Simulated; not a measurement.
Input (RPA@PBE/def2-QZVPP): A basis named .json is the Basis Set Exchange file of that set.

Input:
```yaml
crystal:
  periodic: [false, false, false]
  atoms:
    - {symbol: Ge, position_ang: [-0.00000000, -0.00000000, -1.50938001]}
    - {symbol: I, position_ang: [0.00000000, 0.00000000, 0.91132378]}
basis:
  gaussian:
    orbitals: def2-QZVPP.json
hamiltonian:
  xc: pbe
total_charge: 1
magnetization: {spin_polarized: false}
correlation: {method: rpa, electrons: outside_noble_gas}
```

End of the output:

```
integrals: 0.23 GiB planned
1127 factors; integrals over basis functions are off by at most 6.9e-4 eV
mean field: 0.96 GiB planned
mean field evaluation 1: about -64601.5560 eV, gradient 3.5e1 eV
mean field evaluation 2: about -64601.5506 eV, gradient 3.5e1 eV
mean field evaluation 4: about -64602.5234 eV, gradient 2.8e1 eV
mean field evaluation 8: about -64604.7808 eV, gradient 7.0e-1 eV
mean field evaluation 16: about -64604.7821 eV, gradient 2.3e-4 eV
mean field evaluation 32: about -64578.1304 eV, gradient 2.3e1 eV
mean field -64604.78205189 eV, -2374.1819497129 hartree, gradient 4.2e-6 eV, S^2 0.000000; 0 other end points of the search recorded, 0 dependent functions left out
23 core orbitals not correlated
reference -64539.76166390 eV, -2371.7924945266 hartree; 5, 5 occupied and 143, 143 virtual orbitals, 1127 factors
Total energy: -64551.02976479 eV, -2372.2065895966 hartree
```
